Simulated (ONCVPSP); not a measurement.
# Fr (Z = 87), ONCV: configuration errors across variants

```
Element                 : Fr (Z = 87)
Generator               : ONCVPSP 4.0.1
Type                    : optimised norm-conserving Vanderbilt (ONCV)
Functional              : PBE
Relativity              : fully relativistic
Frozen core             : [Xe] 4f14 5d10
Valence charge          : 9
Reference configuration : 6s2 6p6 7s0.5 (charge +0.5)
Partial waves           : 6s+7s: rc 3.35 bohr, ncon 4, nbas 7, qcut 3.9 1/bohr, 2 projectors; 6p: rc 3.45 bohr, ncon 4, nbas 8, qcut 4.7 1/bohr, 2 projectors, debl 3.3 Ha; d scattering state at 0.07 Ha: rc 2.65 bohr, ncon 4, nbas 8, qcut 3.2 1/bohr, 3 projectors, debl 3.5 Ha
Local potential         : polynomial inside 2.25 bohr (lpopt 5, dvloc0 6 Ha)
Core correction         : Teter function, fcfact 6, rcfact 1.6
```

Open shells are filled in proportion to 2j + 1.

In the d channel the program set the typed energies aside and used 0.050, 3.550, 7.050 Ha (j = l + 1/2; the other j can differ).

All-electron excitation energies from the reference (eV): (1) 6s2 6p6 7s1 -1.534; (2) 6s2 6p6 7s0 2.499; (3) 6s2 6p6 7s0 7p1 0.053; (4) 6s2 6p5 7s1 15.070.

2 further variants failed, have other tests or another functional or relativity, and are left out.

Errors AE − PS in meV (a dash: test not solved or not reliable):

```tsv
change	(1)	(2)	(3)	(4)	bound ghosts	GHOST(+) flags above zero
base	-1.2	-3.0	+4.4	-59	none	none
core correction Teter function, fcfact 6, rcfact 1.82	-5.1	-11	+0.5	-87	none	none
p: rc 2.52	-1.3	-3.2	-1.5	-43	none	none
d: qcut 3.4	-1.2	-3.0	+4.4	-59	none	none
core correction none	0.0	+0.2	+6.3	-20	none	none
all radii but the core radius scaled by about 0.89 (s 2.98, p 3.08, d 2.36 bohr); local potential polynomial inside 2.00 bohr (lpopt 5, dvloc0 6 Ha)	-1.2	-3.0	+1.4	-51	none	d5/2, d3/2
```

**Question.** Give the same row for: s: qcut 3.2; p: qcut 3.8; d: qcut 2.6.

**Answer.** -1.2, -3.1, +5.5, -61; bound ghosts: none; GHOST(+) flags above zero: none.

Timing: 7 timed runs behind this took 6 to 6.5 s of wall time each (median 6.4 s), on one thread (processor not recorded).
